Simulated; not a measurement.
Consider the substitution at a C–Se bond: `CC[Se][Hf]([Cl])([Cl])[Cl]` + `C[N](C)[Hf]([OH])([Cl])[N](C)C` → `CC[O][Hf]([Cl])([N](C)C)[N](C)C` + `[Cl][Hf]([Cl])([Cl])[SeH]`.

Isolated molecules relaxed with PBE0-D4/def2-TZVP; ΔE leaves out vibrations. CCSD(T)/CBS adds triple-zeta CCSD(T) − MP2 to the extrapolated MP2 energy (def2 sets, frozen cores). DFT in def2-TZVPP. B3LYP here is the variant with VWN-RPA as its local correlation; programs differ in this. HSE06 is defined as in plane-wave codes. Elements past krypton have def2 core potentials. For Hf, Se outer-core shells are correlated without core-valence functions, which leaves a few kJ/mol of doubt a bond. Scalar relativity is left out up to krypton. Each species was taken in one conformer, which may not be the lowest. Close contacts that the SMILES don't draw, and that count in the energies: H···Hf 2.67 Å in `CC[Se][Hf]([Cl])([Cl])[Cl]`.

Task: Is it downhill or uphill in electronic energy at CCSD(T)/CBS, and by how much? (Estimate.)

Result: The calculation gave: Uphill: ΔE = +35.5 kJ/mol.

Task: What do these levels give: B97M-V, B3LYP-D4, HSE06, HF/def2-TZVPP, CCSD(T)/def2-TZVPP, HF/def2-QZVPP? (An estimate is asked.)

Result: The calculation gave: B97M-V 24.8, B3LYP-D4 25.9, HSE06 27.8, HF/def2-TZVPP 7.5, CCSD(T)/def2-TZVPP 31.2, HF/def2-QZVPP 6.6 kJ/mol.

Largest T1 diagnostic among the species: 0.014.

In def2-TZVPP, CCSD(T) changes the Hartree–Fock value by +23.7 kJ/mol (the triples alone add +3.5 kJ/mol) and MP2 changes it by +36.3 kJ/mol. At CCSD(T), def2-SVP lies −29.5 kJ/mol from the extrapolated value and def2-TZVPP −4.3 kJ/mol. The D4 term adds +6.1 kJ/mol with B3LYP and +2.5 kJ/mol with PBE0; it sums over pairs of atoms, weighted by their polarisabilities, and B3LYP, whose exchange is more repulsive, gets the larger term.

Wall times of runs on species here (6 to 28 atoms): PBE0-D4/def2-TZVPP single point (4 runs), 2.7 to 5.5 s each on 2 to 11 threads, plus one NVIDIA H100 GPU for 3 of the runs; PBE0-D4/def2-TZVP vibrational analysis (2 runs), 2.4 to 3.7 min each on 2 to 4 threads, plus one NVIDIA H100 GPU for one of the runs. They ran on AMD EPYC 7R13 or Arm Neoverse V2 (where recorded). Some hosts and some GPUs were shared, and the program was a development build.
